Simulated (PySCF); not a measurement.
```xyz
10

O      0.0844     0.1727    -1.1881
Al    -1.4045    -0.2195    -0.1319
O     -0.0838    -0.1758     1.1872
Al     1.4048     0.2189     0.1314
H      0.0767     0.7040    -1.9910
H     -2.3773     1.0277    -0.1101
H     -1.9391    -1.6992    -0.2945
H     -0.0771    -0.7040     1.9921
H      1.9345     1.7006     0.2928
H      2.3812    -1.0254     0.1121
```

Charge 0, multiplicity 1.

Question: Give the Mulliken and meta-Löwdin atomic charges from TPSSh-D3(BJ)/def2-TZVP // CAM-B3LYP-D3(BJ)/def2-SVP in PySCF.

Answer: 
```
atom  Mulliken (e)  meta-Löwdin (e)
----  ------------  ---------------
O1           -0.49            -0.72
Al2           0.41             0.71
O3           -0.49            -0.72
Al4           0.41             0.71
H5            0.33             0.37
H6           -0.13            -0.18
H7           -0.13            -0.18
H8            0.33             0.37
H9           -0.13            -0.18
H10          -0.13            -0.18
```
